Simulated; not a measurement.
Reaction (redistribution): `ClBB[SeH]` + `C=[C](F)[AlH][OH]` → `[OH][AlH][BH][SeH]` + `C=C(F)BCl`

Isolated molecules relaxed with PBE0-D4/def2-TZVP; ΔE leaves out vibrations. CCSD(T)/CBS is the MP2 limit (def2-TZVPP, def2-QZVPP) plus CCSD(T) − MP2 in def2-TZVPP, frozen cores. For Se outer-core shells are correlated without core-valence functions, which leaves a few kJ/mol of doubt a bond. Scalar relativity is left out up to krypton. One conformer a species, not always the lowest.

```csv
species,CCSD(T)/CBS(def2) energy (Eh)
`ClBB[SeH]`,-2911.90869
`C=[C](F)[AlH][OH]`,-495.51681
`[OH][AlH][BH][SeH]`,-2745.15061
`C=C(F)BCl`,-662.28140
```

**Question.** Work out ΔE.

**Answer.** ΔE = (-2745.15061) + (-662.28140) − (-2911.90869) − (-495.51681) = -0.00651 Eh = -4.1 kcal/mol.

**Question.** What do rigid-rotor, harmonic-oscillator terms from PBE0-D4/def2-TZVP frequencies (298.15 K, 1 bar) make of the CCSD(T)/CBS value? (An estimate is asked.)

**Answer.** The program gave: ΔZPE = +1.1 kcal/mol, ΔH = -3.3 kcal/mol, ΔS = -11 J/(mol·K), ΔG = -2.6 kcal/mol.

Largest T1 diagnostic among the species: 0.014.

In def2-TZVPP, CCSD(T) changes the Hartree–Fock value by −2.4 kcal/mol (the triples alone add −0.6 kcal/mol) and MP2 changes it by −2.2 kcal/mol. At CCSD(T), def2-SVP lies −2.3 kcal/mol from the extrapolated value and def2-TZVPP −0.3 kcal/mol.

Wall times of runs on species here (7 to 9 atoms): PBE0-D4/def2-TZVPP single point (4 runs), 1.4 to 3 s each; MP2/def2-QZVPP single point (4 runs), 9 to 17 s each; PBE0-D4/def2-TZVP relaxation (4 runs), 10 to 29 s each; PBE0-D4/def2-TZVP vibrational analysis (4 runs), 55 s to 1.9 min each. They ran on 2 threads of various AMD EPYC, Arm Neoverse and Intel Xeon processors. The hosts were shared with other jobs. The program was a development build.
